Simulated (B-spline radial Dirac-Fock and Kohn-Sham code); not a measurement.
# Ds⁷⁸⁺: scattering cross sections and density moments

System: the Ds⁷⁸⁺ ion, [Ar] 3d10 4s2 4p2 (predicted ground configuration).

Level of theory: relativistic Hartree-Fock (Dirac-Fock) wave functions, averaged over the configuration; a radial finite-basis atomic code.

| Item | Value |
| --- | --- |
| Sum of ⟨r⟩ | 3.225 bohr |
| Sum of ⟨r²⟩ | 0.5001 bohr² |
| Sum of ⟨1/r⟩ | 913.30 per bohr |
| Langevin diamagnetic susceptibility | -0.396 × 10⁻⁶ cm³/mol |
| Lamb shielding (α²/3)Σ⟨1/r⟩ | 16210 ppm |

Coherent scattering is the Thomson cross section weighted by f₀², without anomalous dispersion; incoherent scattering is Klein-Nishina weighted by S. The Lamb formula is the non-relativistic shielding expression. Electron correlation is left out. A dash stands where the photon energy is too low for the impulse approximation behind that column.

```
hν (keV)  coherent (b)  incoherent (b)  incoherent per electron (b)
       1         680.7               –                            –
       5         668.7               –                            –
      10         633.8               –                            –
 17.4793         554.9               –                            –
      20         525.2               –                            –
      50         251.4           5.939                        0.186
     500         7.063           8.308                        0.260
    1000         1.987           6.445                        0.201
```

Incoherent scattering overtakes coherent scattering between 50 and 500 keV.

Values without a named source are computed, but for edge energies of neutral atoms, which are taken from tables.
